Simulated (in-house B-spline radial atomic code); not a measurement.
Radial electron density of Lr3+, [Rn] 5f13 8p1. Method: Dirac-Hartree-Fock, average of configuration, Fermi nucleus of rms radius 5.94651 fm. Calculated with a radial B-spline atomic code at the basis-set limit.

Columns: r (bohr), 4πr²n(r) (electrons per bohr), bar.

```
0.000194     5.06 #
0.000249    7.288 ##
0.000319    10.31 ##
0.000409     14.4 ###
0.000525    19.91 ####
0.000673    27.17 ######
0.000863    36.64 ########
 0.00111    48.89 ##########
 0.00142    63.81 ##############
 0.00182    81.84 ##################
 0.00233    102.3 ######################
 0.00299    124.4 ###########################
 0.00383    145.4 ###############################
 0.00491    162.4 ###################################
  0.0063    171.6 #####################################
 0.00808    170.6 #####################################
  0.0104    160.9 ###################################
  0.0133    150.1 ################################
   0.017    149.3 ################################
  0.0218    165.9 ####################################
   0.028    192.3 #########################################
  0.0359    204.9 ############################################
   0.046    189.5 #########################################
   0.059    168.4 ####################################
  0.0756    179.1 ######################################
  0.0969    203.9 ############################################
   0.124      184 #######################################
   0.159      140 ##############################
   0.204    143.9 ###############################
   0.262      152 #################################
   0.336    102.9 ######################
   0.431    60.74 #############
   0.552    57.05 ############
   0.708    49.21 ###########
   0.908    32.53 #######
    1.16    19.96 ####
    1.49     10.4 ##
    1.91    3.838 #
    2.45    0.932 
    3.14   0.1756 
    4.03  0.01164 
    5.17   0.1334 
    6.63   0.2415 
     8.5   0.1116 
    10.9  0.01464 
      14 0.0004483 
    17.9 2.647e-06 
      23 1.61e-09
```

On this grid the curve has 5 maxima, near 0.0063, 0.0359, 0.0969, 0.262, 6.63 bohr.

The 8p1/2 radial function P(r) = rR(r), positive near the nucleus, with its small component Q(r) (sign convention: Q ≈ (P' + κP/r)/2c):

| r (bohr) | P | Q |
| --- | --- | --- |
| 0.000194 | 0.001132 | 0.00294 |
| 0.000319 | 0.001834 | 0.004139 |
| 0.000525 | 0.0028 | 0.005724 |
| 0.000863 | 0.004202 | 0.007775 |
| 0.00142 | 0.006348 | 0.01034 |
| 0.00233 | 0.009722 | 0.01329 |
| 0.00383 | 0.01514 | 0.01618 |
| 0.0063 | 0.02353 | 0.01791 |
| 0.0104 | 0.03482 | 0.01645 |
| 0.017 | 0.04384 | 0.009773 |
| 0.028 | 0.03552 | -0.001711 |
| 0.046 | -0.009029 | -0.00999 |
| 0.0756 | -0.05944 | -0.004426 |
| 0.124 | -0.00726 | 0.006652 |
| 0.204 | 0.08398 | 0.0013 |
| 0.336 | -0.05573 | -0.004869 |
| 0.552 | -0.0714 | 0.002386 |
| 0.908 | 0.1787 | 0.001629 |
| 1.49 | -0.001247 | -0.002057 |
| 2.45 | -0.3338 | -0.000603 |
| 4.03 | 0.1203 | 0.001511 |
| 6.63 | 0.4878 | 1.303e-05 |
| 10.9 | 0.08888 | -0.0001508 |
| 17.9 | 0.0008242 | -2.075e-06 |

The run behind this took 2.2 s of wall time on one thread (processor not recorded).
